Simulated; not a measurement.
Geometry optimisation, RKS B3LYP-D4/def2-SVP.

The input (input.yaml):

```yaml
crystal:
  periodic: [false, false, false]
  atoms:
    - { symbol: B, position_ang: [-0.9007, 0.5888, -0.296] }
    - { symbol: C, position_ang: [0.5601, 0.9826, 0.0837] }
    - { symbol: C, position_ang: [0.9893, -0.2841, 0.2861] }
    - { symbol: Al, position_ang: [-0.5344, -1.2207, -0.0868] }
    - { symbol: H, position_ang: [-1.8943, 1.2622, -0.6311] }
    - { symbol: H, position_ang: [1.0587, 1.9636, 0.1523] }
    - { symbol: H, position_ang: [2.0178, -0.6715, 0.5982] }
    - { symbol: H, position_ang: [-1.2043, -2.678, -0.1622] }
basis:
  gaussian: { orbitals: def2-SVP }
hamiltonian:
  xc: b3lyp
  dispersion: d4
relax:
  f_tol: 0.02
  max_steps: 40
scf:
  lower_state_search: "off"
```

Command:

```bash
$ dft run input.yaml --threads 1 --pin off --max-ram 2048MiB --backend cpu --events-out ev --progress --plain --runs-dir out
```

**Question.** Where does it end, and by what steps?

**Answer.** It converged. The force dipped under the threshold on the way, but the program's further checks kept it going. After 19 steps the energy has fallen by 1.333 eV; H6 moved furthest, 0.52 Å.

| step | energy less start (eV) | largest force component (eV/Å) | accepted |
| --- | --- | --- | --- |
| 0 | 0.0000 | 5.341 | yes |
| 1 | -1.0190 | 2.438 | yes |
| 2 | -1.1443 | 1.080 | yes |
| 3 | -1.2583 | 1.247 | yes |
| 4 | -1.3213 | 0.143 | yes |
| 5 | -1.3207 | 0.159 | no |
| 6 | -1.3222 | 0.019 | yes |
| 7 | -1.3223 | 0.016 | yes |
| 8 | -1.3224 | 0.016 | yes |
| 9 | -1.3230 | 0.130 | yes |
| 10 | -1.3240 | 0.167 | yes |
| 11 | -1.3225 | 0.520 | no |
| 12 | -1.3270 | 0.081 | yes |
| 13 | -1.3287 | 0.128 | yes |
| 14 | -1.3297 | 0.186 | yes |
| 15 | -1.3319 | 0.098 | yes |
| 16 | -1.3322 | 0.108 | yes |
| 17 | -1.3328 | 0.033 | yes |
| 18 | -1.3328 | 0.036 | yes |
| 19 | -1.3330 | 0.005 | yes |

```xyz
8
Properties=species:S:1:pos:R:3
B -1.009 0.714 -0.402
C 0.396 0.842 0.241
C 1.048 -0.370 0.124
Al -0.642 -1.329 -0.151
H -1.655 1.604 -0.891
H 0.894 1.758 0.603
H 2.137 -0.452 0.251
H -1.076 -2.824 0.170
```

Whether the end is a true minimum wasn't checked by a vibrational analysis.

Time of the run: 44 s on 1 thread of Arm Neoverse V1, with other jobs on the host, peak memory 0.13 GiB.
